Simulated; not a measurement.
Species: Lr73+. Configuration: [Ar] 3d10 4s2.

All-electron calculation, non-relativistic Kohn-Sham, TPSS, spin-polarised, spherical densities, point nucleus; meta-GGA in the generalised Kohn-Sham scheme; relativity is left out, which matters for an element this heavy. Program: a radial shooting solver on a logarithmic mesh with Libxc functionals.

Energy parts (Ry):
part                        energy
total                  -57058.4119
kinetic                 57054.9845
electron-nucleus      -121565.9189
Hartree                  8103.3769
exchange-correlation     -650.8543

Orbitals (lengths in bohr, moments of r in powers of bohr; <r^-3> diverges for s and p1/2; r(max) is where P^2 peaks):
| orbital | occ. | eigenvalue (Ry) | r(max) | <r^2> | <r^-3> | <r^4> |
|---|---|---|---|---|---|---|
| 1s | 2 | -9705.429 | 0.009743 | 0.0002872 | - | 2.075e-07 |
| 2s | 2 | -2015.372 | 0.05247 | 0.004349 | - | 0.00003146 |
| 2p | 6 | -1969.159 | 0.04055 | 0.003182 | 40230 | 0.00001935 |
| 3s | 2 | -769.5556 | 0.1390 | 0.02455 | - | 0.0008762 |
| 3p | 6 | -747.6975 | 0.1298 | 0.02218 | 9853 | 0.0007435 |
| 3d | 10 | -708.2615 | 0.1005 | 0.01648 | 1814 | 0.0004521 |
| 4s | 2 | -400.7805 | 0.2785 | 0.08616 | - | 0.01014 |
| 4p | 0 | -390.7962 | 0.2722 | 0.08313 | 3621 | 0.009587 |
| 5s | 0 | -246.1904 | 0.4705 | 0.2243 | - | 0.06673 |

The highest occupied level is 4s at -5452.9 eV. The density falls to 0.001 e/bohr^3 at r = 0.67 bohr.

Timing: the run behind this took 0.12 s of wall time on one thread (processor not recorded).
